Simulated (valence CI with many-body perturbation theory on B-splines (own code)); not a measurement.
**E1 transitions of Ts104+**

Level of theory: configuration interaction combined with many-body perturbation theory (CI+MBPT): three valence electrons over a frozen Dirac-Fock core [Ne], a basis of 11 s, 11 p, 9 d, 7 f, 5 g, 2 h, 1 i functions for each j, with the one-electron correlation potential Σ1 (screened to all orders), the two-electron term Σ2, the three-electron term Σ3, Breit, model QED; selected single and double excitations, second order for the rest (own B-spline code, finite nucleus).

No measured spectrum was set against this ion. As an estimate, large intervals hold to a few tenths of a per cent, small ones and those within an open d or f shell to about a per cent. The start configuration was taken from a lighter ion of the sequence.

Lines 151 to 200 of 264 in falling wavelength, among levels below 9956.8 eV, chosen from the strongest by gf and those to the six lowest levels. Wavelengths and rates use the calculated energies. Electric multipoles are in the length gauge, E1 and E2 with the static RPA response of the core. Weak lines are less certain than strong ones. Lines between different terms over intervals too small for the method are left out, as are lines whose strength nearly cancels. The highest levels of a list are the least certain.

Levels are named by their leading jj configuration (3d3/2^4 stands for four electrons in 3d with j = 3/2), which in mixed levels can hold well under half, so a name can repeat and another be missing. Letters in brackets count levels of one name in rising energy.

| λ vac (nm) | Upper | Lower | A (s⁻¹) | S (a.u.) |
| --- | --- | --- | --- | --- |
| 0.2892 | (3p1/2 3p3/2 3d5/2) J=7/2 [b] | (3s 3p1/2 3d5/2) J=5/2 [a] | 5.21e+13 | 4.98e-03 |
| 0.2892 | (3s 3d3/2 3d5/2) J=7/2 [a] | (3s 3p1/2 3d5/2) J=5/2 [b] | 8.08e+12 | 7.72e-04 |
| 0.2891 | (3s 3d3/2^2) J=3/2 | (3s 3p1/2 3d3/2) J=1/2 | 2.86e+14 | 1.36e-02 |
| 0.2888 | (3p1/2 3p3/2 3d5/2) J=5/2 [b] | (3s 3p1/2 3d5/2) J=5/2 [a] | 9.50e+13 | 6.77e-03 |
| 0.2886 | (3s 3d3/2^2) J=5/2 | (3s 3p1/2 3d3/2) J=3/2 [b] | 4.50e+14 | 3.21e-02 |
| 0.2885 | (3p1/2 3p3/2^2) J=3/2 | (3s 3p1/2 3p3/2) J=3/2 [a] | 1.24e+14 | 5.86e-03 |
| 0.2883 | (3s 3d3/2 3d5/2) J=5/2 [a] | (3s 3p1/2 3d5/2) J=7/2 | 3.34e+13 | 2.37e-03 |
| 0.2882 | (3p1/2 3p3/2 3d3/2) J=5/2 [b] | (3s 3p1/2 3d3/2) J=5/2 | 7.72e+13 | 5.48e-03 |
| 0.2881 | (3s 3p3/2 3d3/2) J=3/2 [a] | (3s 3p1/2 3p3/2) J=5/2 | 1.83e+13 | 8.65e-04 |
| 0.2878 | (3s 3d3/2 3d5/2) J=7/2 [a] | (3s 3p1/2 3d5/2) J=7/2 | 1.90e+14 | 1.79e-02 |
| 0.2877 | (3p1/2 3p3/2 3d3/2) J=3/2 [b] | (3p1/2^2 3p3/2) J=3/2 | 1.38e+14 | 6.51e-03 |
| 0.2877 | (3p1/2 3p3/2 3d3/2) J=5/2 [b] | (3p1/2^2 3p3/2) J=3/2 | 1.12e+14 | 7.89e-03 |
| 0.2874 | (3s 3p3/2 3d3/2) J=7/2 | (3s 3p1/2 3p3/2) J=5/2 | 2.00e+14 | 1.88e-02 |
| 0.2872 | (3s 3p3/2 3d3/2) J=5/2 [a] | (3s 3p1/2 3p3/2) J=5/2 | 2.53e+14 | 1.78e-02 |
| 0.2872 | (3s 3p3/2 3d3/2) J=3/2 [b] | (3s 3p1/2 3p3/2) J=1/2 | 1.81e+14 | 8.45e-03 |
| 0.2871 | (3p1/2 3p3/2 3d3/2) J=1/2 [b] | (3p1/2^2 3p3/2) J=3/2 | 1.67e+14 | 3.90e-03 |
| 0.2870 | (3p1/2 3p3/2 3d5/2) J=3/2 [b] | (3s 3p1/2 3d5/2) J=5/2 [a] | 3.55e+13 | 1.65e-03 |
| 0.2867 | (3s 3d3/2 3d5/2) J=5/2 [b] | (3s 3p1/2 3d5/2) J=3/2 | 1.32e+14 | 9.18e-03 |
| 0.2867 | (3s 3p1/2 3d3/2) J=1/2 | (3s 3p1/2^2) J=1/2 | 2.73e+14 | 6.36e-03 |
| 0.2865 | (3p1/2 3d3/2^2) J=1/2 | (3p1/2^2 3d3/2) J=3/2 | 2.08e+14 | 4.82e-03 |
| 0.2865 | (3s 3d3/2 3d5/2) J=5/2 [b] | (3s 3p1/2 3d5/2) J=5/2 [b] | 1.94e+14 | 1.35e-02 |
| 0.2865 | (3p1/2 3p3/2^2) J=1/2 | (3s 3p1/2 3p3/2) J=3/2 [a] | 9.51e+13 | 2.21e-03 |
| 0.2865 | (3s 3d3/2 3d5/2) J=7/2 [b] | (3s 3p1/2 3d5/2) J=5/2 [b] | 2.75e+14 | 2.55e-02 |
| 0.2864 | (3s 3d3/2 3d5/2) J=5/2 [a] | (3s 3p1/2 3d5/2) J=5/2 [a] | 1.71e+14 | 1.19e-02 |
| 0.2863 | (3s 3d3/2^2) J=1/2 | (3s 3p1/2 3d3/2) J=3/2 [b] | 3.49e+14 | 8.09e-03 |
| 0.2862 | (3p1/2 3d3/2^2) J=3/2 | (3p1/2^2 3d3/2) J=3/2 | 4.10e+14 | 1.90e-02 |
| 0.2860 | (3s 3d3/2 3d5/2) J=9/2 | (3s 3p1/2 3d5/2) J=7/2 | 3.44e+14 | 3.98e-02 |
| 0.2859 | (3s 3p3/2 3d3/2) J=3/2 [a] | (3s 3p1/2 3p3/2) J=3/2 [a] | 2.94e+14 | 1.36e-02 |
| 0.2858 | (3s 3d3/2 3d5/2) J=7/2 [a] | (3s 3p1/2 3d5/2) J=5/2 [a] | 8.81e+13 | 8.12e-03 |
| 0.2857 | (3s 3p3/2 3d3/2) J=1/2 [a] | (3s 3p1/2 3p3/2) J=3/2 [a] | 1.11e+14 | 2.55e-03 |
| 0.2857 | (3s 3d3/2 3d5/2) J=3/2 [b] | (3s 3p1/2 3d5/2) J=3/2 | 2.50e+14 | 1.15e-02 |
| 0.2857 | (3p1/2 3p3/2 3d3/2) J=3/2 [b] | (3s 3p1/2 3d3/2) J=3/2 [a] | 2.27e+14 | 1.05e-02 |
| 0.2856 | (3s 3p3/2 3d3/2) J=3/2 [b] | (3s 3p1/2 3p3/2) J=3/2 [b] | 2.61e+14 | 1.20e-02 |
| 0.2855 | (3s 3d3/2 3d5/2) J=3/2 [a] | (3s 3p1/2 3d5/2) J=5/2 [a] | 2.01e+14 | 9.22e-03 |
| 0.2854 | (3s 3d3/2 3d5/2) J=3/2 [b] | (3s 3p1/2 3d5/2) J=5/2 [b] | 1.22e+14 | 5.61e-03 |
| 0.2852 | (3s 3p1/2 3d3/2) J=3/2 [b] | (3s 3p1/2^2) J=1/2 | 4.79e+14 | 2.19e-02 |
| 0.2851 | (3s^2 3d3/2) J=3/2 | (3s^2 3p1/2) J=1/2 | 4.69e+14 | 2.15e-02 |
| 0.2851 | (3s 3d3/2 3d5/2) J=5/2 [b] | (3s 3p1/2 3d5/2) J=7/2 | 2.18e+13 | 1.50e-03 |
| 0.2851 | (3s 3d3/2 3d5/2) J=7/2 [b] | (3s 3p1/2 3d5/2) J=7/2 | 3.63e+13 | 3.32e-03 |
| 0.2851 | (3s 3p3/2 3d3/2) J=1/2 [b] | (3s 3p1/2 3p3/2) J=1/2 | 3.15e+14 | 7.21e-03 |
| 0.2850 | (3p1/2 3p3/2 3d3/2) J=1/2 [b] | (3s 3p1/2 3d3/2) J=3/2 [a] | 3.79e+13 | 8.66e-04 |
| 0.2850 | (3s 3p3/2 3d3/2) J=5/2 [a] | (3s 3p1/2 3p3/2) J=3/2 [a] | 6.54e+13 | 4.48e-03 |
| 0.2848 | (3s 3d3/2^2) J=1/2 | (3s 3p1/2 3d3/2) J=1/2 | 2.96e+14 | 6.75e-03 |
| 0.2847 | (3s 3d3/2 3d5/2) J=1/2 | (3s 3p1/2 3d5/2) J=3/2 | 3.97e+14 | 9.05e-03 |
| 0.2846 | (3s 3p3/2 3d3/2) J=5/2 [b] | (3s 3p1/2 3p3/2) J=3/2 [b] | 7.94e+13 | 5.42e-03 |
| 0.2846 | (3s 3d3/2^2) J=3/2 | (3p1/2^2 3p3/2) J=3/2 | 2.07e+14 | 9.40e-03 |
| 0.2836 | (3s 3p3/2 3d3/2) J=3/2 [b] | (3s 3p1/2 3p3/2) J=5/2 | 5.41e+10 | 2.43e-06 |
| 0.2835 | (3s 3p3/2 3d3/2) J=1/2 [b] | (3s 3p1/2 3p3/2) J=3/2 [b] | 7.55e+12 | 1.70e-04 |
| 0.2833 | (3s 3d3/2^2) J=5/2 | (3s 3p1/2 3d3/2) J=5/2 | 2.07e+14 | 1.39e-02 |
| 0.2832 | (3s 3d3/2 3d5/2) J=5/2 [b] | (3s 3p1/2 3d5/2) J=5/2 [a] | 2.79e+13 | 1.88e-03 |

Time and hardware: the calculation behind this took 1.8 min on one thread of Intel Xeon at 2.8 GHz (Skylake/Cascade Lake). The host was shared, so the time is rough.
